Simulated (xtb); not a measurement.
H₂Al₂Br₄O₂, singlet, at a GFN2-xTB geometry (such geometries of metal compounds can be far from the true shape); xtb 6.7.1 with GFN0-xTB.

The xtb input:
```
$ xtb mol.xyz --gfn 0 --hess --json

# file mol.xyz
10

Al     1.38701009     0.11233552    -0.00946622
Al    -1.38701009    -0.11233552     0.00946622
O     -0.09847626     1.21491156    -0.01160430
H     -0.17618393     2.17359896    -0.02076126
Br     2.46872936     0.21877286     1.95431315
Br     2.44502965     0.17919805    -1.98784913
O      0.09847626    -1.21491156     0.01160430
H      0.17618393    -2.17359896     0.02076126
Br    -2.44502965    -0.17919805     1.98784913
Br    -2.46872936    -0.21877286    -1.95431315
```

It wrote (shortened):

```
   ID    Z sym.   atoms
    1   13 Al     1, 2
    2    8 O      3, 7
    3    1 H      4, 8
    4   35 Br     5, 6, 9, 10

           -------------------------------------------------
          |                Calculation Setup                |
           -------------------------------------------------

           -------------------------------------------------
          |                 G F N 0 - x T B                 |
           -------------------------------------------------

          ...................................................
          :                      SETUP                      :
          :.................................................:
          :  # basis functions                  72          :
          :  # atomic orbitals                  66          :
          :  # shells                           26          :
          :  # electrons                        48          :
          :  electronic temp.          300.0000000     K    :
          :  accuracy                    1.0000000          :
          :  -> integral cutoff          0.2500000E+02      :
          :  -> integral neglect         0.1000000E-07      :
          ...................................................

         :::::::::::::::::::::::::::::::::::::::::::::::::::::
         ::                     SUMMARY                     ::
         :::::::::::::::::::::::::::::::::::::::::::::::::::::
         :: total energy             -24.975591821510 Eh    ::
         :: gradient norm              0.024189945819 Eh/a0 ::
         :: HOMO-LUMO gap              5.611505454935 eV    ::
         ::.................................................::
         :: H0 energy                -24.909370333824 Eh    ::
         :: repulsion energy           0.088179939268 Eh    ::
         :: electrostat energy        -0.149264856568 Eh    ::
         :: -> Gsolv                   0.000000000000 Eh    ::
         ::    -> Gsasa                0.000000000000 Eh    ::
         ::    -> Gshift               0.000000000000 Eh    ::
         :: dispersion energy         -0.005136570386 Eh    ::
         :: short-range corr.          0.000000000000 Eh    ::
         :: add. restraining           0.000000000000 Eh    ::
         :: total charge              -0.000000000000 e     ::
         :::::::::::::::::::::::::::::::::::::::::::::::::::::

           -------------------------------------------------
          |                Numerical Hessian                |
           -------------------------------------------------
step length          :   0.00500
SCC accuracy         :   0.30000
Hessian scale factor :   1.00000
frozen atoms in %    :   0.00000    0
RMS gradient         :   0.02419 !! INCOMPLETELY OPTIMIZED GEOMETRY !!
estimated CPU  time      0.01 min

writing file <hessian>.

 projected vibrational frequencies (cm⁻¹)
eigval :       -0.00    -0.00    -0.00     0.00     0.00     0.00
eigval :      -16.18    14.54    46.43    63.45    66.88    77.05
eigval :       93.98   129.54   144.66   188.36   224.18   257.58
eigval :      290.86   292.76   318.24   371.25   413.76   414.77
eigval :      425.95   428.62   655.40   686.74  3447.74  3447.95
           -------------------------------------------------
          |                Property Printout                |
           -------------------------------------------------

    * Orbital Energies and Occupations

         #    Occupation            Energy/Eh            Energy/eV
      -------------------------------------------------------------
         1        2.0000           -0.7458902             -20.2967
       ...           ...                  ...                  ...
        12        2.0000           -0.4537484             -12.3471
        13        2.0000           -0.4433398             -12.0639
        14        2.0000           -0.4395366             -11.9604
        15        2.0000           -0.4394313             -11.9575
[...]
          :  symmetry                              d2h      :
          :  rotational number                       4      :
          :  scaling factor                  1.0000000      :
          :  rotor cutoff                   50.0000000 cm⁻¹ :
          :  imag. cutoff                  -20.0000000 cm⁻¹ :
          :.................................................:

    mode    ω/cm⁻¹     T·S(HO)/kcal·mol⁻¹    T·S(FR)/kcal·mol⁻¹   T·S(vib)
   ------------------------------------------------------------------------
       1     16.18    -2.10340 (  1.09%)    -1.39061 ( 98.91%)    -1.39834
       2     14.54    -2.16690 (  0.71%)    -1.42235 ( 99.29%)    -1.42764
       3     46.43    -1.48005 ( 42.64%)    -1.07848 ( 57.36%)    -1.24969
       4     63.45    -1.29599 ( 72.18%)    -0.98592 ( 27.82%)    -1.20972
       5     66.88    -1.26511 ( 76.19%)    -0.97036 ( 23.81%)    -1.19494
       6     77.05    -1.18208 ( 84.94%)    -0.92843 ( 15.06%)    -1.14387
       7     93.98    -1.06604 ( 92.58%)    -0.86959 (  7.42%)    -1.05147
       8    129.54    -0.88037 ( 97.83%)    -0.77451 (  2.17%)    -0.87808
       9    144.66    -0.81734 ( 98.59%)    -0.74183 (  1.41%)    -0.81627
      10    188.36    -0.66901 ( 99.51%)    -0.66362 (  0.49%)    -0.66898
      11    224.18    -0.57396 ( 99.75%)    -0.61205 (  0.25%)    -0.57406
      12    257.58    -0.50033 ( 99.86%)    -0.57091 (  0.14%)    -0.50043
      13    290.86    -0.43797 ( 99.91%)    -0.53491 (  0.09%)    -0.43805
      14    292.76    -0.43469 ( 99.91%)    -0.53298 (  0.09%)    -0.43477
   ------------------------------------------------------------------------

   temp. (K)  partition function   enthalpy   heat capacity  entropy
                                   cal/mol     cal/K/mol   cal/K/mol   J/K/mol
 298.15  VIB  0.924E+07             7349.448     33.777     50.197
         ROT  0.181E+07              888.752      2.981     31.615
         INT  0.167E+14             8238.200     36.758     81.812
         TR   0.796E+28             1481.254      4.968     43.886
         TOT                        9719.4540    41.7261   125.6984   525.9222

       T/K    H(0)-H(T)+PV         H(T)/Eh          T*S/Eh         G(T)/Eh
   ------------------------------------------------------------------------
    298.15    0.154889E-01    0.440045E-01    0.597234E-01   -0.157189E-01
   ------------------------------------------------------------------------

         :::::::::::::::::::::::::::::::::::::::::::::::::::::
         ::                  THERMODYNAMIC                  ::
         :::::::::::::::::::::::::::::::::::::::::::::::::::::
         :: total free energy         -24.991310730187 Eh   ::
         ::.................................................::
         :: total energy              -24.975591821510 Eh   ::
         :: zero point energy           0.028515526494 Eh   ::
         :: G(RRHO) w/o ZPVE           -0.044234435171 Eh   ::
         :: G(RRHO) contrib.           -0.015718908677 Eh   ::
         :::::::::::::::::::::::::::::::::::::::::::::::::::::
imag cut-off (cm-1) :    5.00
 found            1  significant imaginary frequency
 writing imag mode distorted coords to xtbhess.xyz
 for further optimization.

           -------------------------------------------------
          | TOTAL ENERGY              -24.975591821510 Eh   |
          | TOTAL ENTHALPY            -24.931587359077 Eh   |
          | TOTAL FREE ENERGY         -24.991310730187 Eh   |
          | GRADIENT NORM               0.024189945819 Eh/α |
          | HOMO-LUMO GAP               5.611505454935 eV   |
           -------------------------------------------------
########################################################################
[WARNING] Runtime exception occurred
-1- hessian_numhess: Hessian on incompletely optimized geometry!
########################################################################

normal termination of xtb
```
